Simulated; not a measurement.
Reactions of `C[S][SnH]([F])[Cl]`.

Gas-phase electronic energies from the program, PBE0-D4/def2-TZVP geometries. CCSD(T)/CBS adds triple-zeta CCSD(T) − MP2 to the extrapolated MP2 energy (def2 sets, frozen cores). This one scheme is used for every species. Elements past krypton have def2 core potentials. For Sn, Te outer-core shells are correlated without core-valence functions, which leaves a few kJ/mol of doubt a bond. Scalar relativity is left out up to krypton. Each species was taken in one conformer, which may not be the lowest.

Task: Order these by ΔE at CCSD(T)/CBS, lowest first. (Estimate.)
A. `C[S][SnH]([F])[Cl]` + `[CH3][Zn][TeH]` → `[CH3][Zn][Te]C` + `[F][SnH]([SH])[Cl]`
B. `C[S][SnH]([F])[Cl]` + `CCNC` → `CC[N](C)[SnH]([F])[Cl]` + CH₃SH
C. `C[S][SnH]([F])[Cl]` + NH₃ → `[NH2][SnH]([F])[Cl]` + CH₃SH
D. `C[S][SnH]([F])[Cl]` + CH₄ → `C[S][SnH]([CH3])[F]` + HCl

Result: A (-0.05 eV), B (+0.55 eV), C (+0.64 eV), D (+1.08 eV).

Largest T1 diagnostic: 0.013, for `[F][SnH]([SH])[Cl]`.

Wall times of runs on species here: PBE0-D4/def2-TZVP vibrational analysis (12 runs), 1.5 s to 2.8 min each. They ran on 2 to 4 threads of various AMD EPYC, Arm Neoverse and Intel Xeon processors (where recorded), plus one NVIDIA H100 GPU for 2 of the runs. Some shared hosts and GPUs; development build.
